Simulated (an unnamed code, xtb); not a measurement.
**CH2AuBrMgSi: which of two structures lies lower**

Structure a is a singlet given by its coordinates and structure b is `C=[Si]([Au])[Mg][Br]`, a singlet. Both are isolated molecules in the gas phase, relaxed with BLYP-D3(BJ)/def2-SVP.

a (Å):

```yaml
atoms:
  - { symbol: C, position_ang: [-2.5035, 0.1515, 0.8928] }
  - { symbol: Au, position_ang: [0.6378, -2.7075, -0.6815] }
  - { symbol: Br, position_ang: [0.1624, 1.8167, 0.3230] }
  - { symbol: Mg, position_ang: [-0.6241, -0.6922, -0.0102] }
  - { symbol: Si, position_ang: [-2.3580, 1.7136, -0.0089] }
  - { symbol: H, position_ang: [-1.9748, -0.0743, 1.8470] }
  - { symbol: H, position_ang: [-3.4818, -0.3647, 0.8441] }
```

Close contacts (Å): C1–Mg4 2.25, C1–Si5 1.81, Au2–Mg4 2.47, Br3–Mg4 2.65, Br3–Si5 2.54, C1–H6 1.11, C1–H7 1.11, Mg4–H6 2.38.

b (Å):

```xyz
7

C    -1.1718   -1.5663    1.2323
Au   -1.2785   -0.9618   -2.2234
Br   -2.2752    4.4462    0.5987
Mg   -1.8501    2.1285    0.3627
Si   -1.3963   -0.3410    0.0136
H    -1.2236   -1.2943    2.3006
H    -0.9758   -2.6287    1.0213
```

Q: Which of the two would you expect CCSD(T)/def2-SVP + ΔMP2/def2-TZVPP electronic energies to favour?

A: Structure a; the calculation gives E(b) − E(a) = +3.7 kcal/mol.

How the difference moves with the method:

```
                             level              geometry  E(b) − E(a) (kcal/mol)  departure from the last row (kcal/mol)  job, with rough time for the two
              BLYP-D3(BJ)/def2-SVP  BLYP-D3(BJ)/def2-SVP                      +5.9                                    +2.2                optimisation, 75 s
                       HF/def2-SVP  BLYP-D3(BJ)/def2-SVP                      +3.7                                    −0.1           part of the CCSD(T) run
                      MP2/def2-SVP  BLYP-D3(BJ)/def2-SVP                      +3.9                                    +0.2           part of the CCSD(T) run
                  CCSD(T)/def2-SVP  BLYP-D3(BJ)/def2-SVP                      +4.7                                    +0.9                      single point
CCSD(T)/def2-SVP + ΔMP2/def2-TZVPP  BLYP-D3(BJ)/def2-SVP                      +3.7                                                     single point, 2.1 min
```

The levels shown agree on the order. The largest departure from CCSD(T)/def2-SVP + ΔMP2/def2-TZVPP is that of BLYP-D3(BJ)/def2-SVP, 2.2 kcal/mol. Levels run at GFN2-xTB geometries aren't shown. The last row adds to CCSD(T) the change of the MP2 difference between the two basis sets, here −0.9 kcal/mol.

With harmonic frequencies from BLYP-D3(BJ)/def2-SVP (ideal gas, rigid rotor, one conformer each, 298.15 K, 1 atm): on the last row, ΔE + ΔZPE = +3.8 kcal/mol. A mode under 50 cm⁻¹ makes harmonic enthalpies and free energies unreliable, so none is given.

The correlated steps freeze 16 core orbitals; the filled d shell of Br is correlated; the last core shell of Au and Mg is correlated, in a basis made for valence electrons. Atoms past krypton carry core potentials in the def2 sets and no spin–orbit term is included. Programs: unnamed code; the last row on 2 threads of Arm Neoverse V1 on a shared host.

Timing: 12 timed runs behind this (inputs of 7 atoms), on 2 threads of Arm Neoverse V1. The machines were shared, and the unnamed code was a development build.
